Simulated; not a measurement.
Reactions of BFH5NSi (`N[SiH2]BF`).

Program: an electronic-structure code. Geometries: PBE0-D4/def2-TZVP. ΔE: electronic, gas phase. CCSD(T)/CBS is the MP2 limit (def2-TZVPP, def2-QZVPP) plus CCSD(T) − MP2 in def2-TZVPP, frozen cores. This one scheme is used for every species. For Se outer-core shells are correlated without core-valence functions, which leaves a few kJ/mol of doubt a bond. Scalar relativity is left out up to krypton. Each species was taken in one conformer, which may not be the lowest.

Question: Order these by ΔE at CCSD(T)/CBS, lowest first. (Estimate.)
A. `N[SiH2]BF` + H₂ → `B[SiH2]N` + H–F
B. `N[SiH2]BF` + `CCO` → `CCOBF` + `N[SiH3]`
C. `N[SiH2]BF` + `ClC1=C[SiH2]1` → `FB[SiH2]Cl` + `NC1=C[SiH2]1`
D. `N[SiH2]BF` + `F[SiH]([SiH3])[SiH2]Cl` → `N[SiH2][SiH](F)[SiH3]` + `FB[SiH2]Cl`
E. `N[SiH2]BF` + H₂Se → `N[SiH2][SeH]` + `BF`
F. `N[SiH2]BF` + `CCCCOC` → `CB[SiH2]N` + `COCCCF`
G. `N[SiH2]BF` + `FCC=[Se]` → `FBCF` + `N[SiH2]C=[Se]`
H. `N[SiH2]BF` + `NC[S][AlH2]` → `N[SiH2][S][AlH2]` + `NCBF`

Answer: B (-45.0 kcal/mol), H (-40.5 kcal/mol), E (-25.3 kcal/mol), C (-17.8 kcal/mol), G (-15.4 kcal/mol), D (+0.4 kcal/mol), A (+27.3 kcal/mol), F (+39.9 kcal/mol).

Largest T1 diagnostic: 0.014, for `FCC=[Se]`.

Wall-clock times of runs on species here: PBE0-D4/def2-TZVP vibrational analysis (20 runs), 0.15 s to 3.6 min each. They ran on 2 to 8 threads of various AMD EPYC, Arm Neoverse and Intel Xeon processors (where recorded). Some shared hosts; development build.
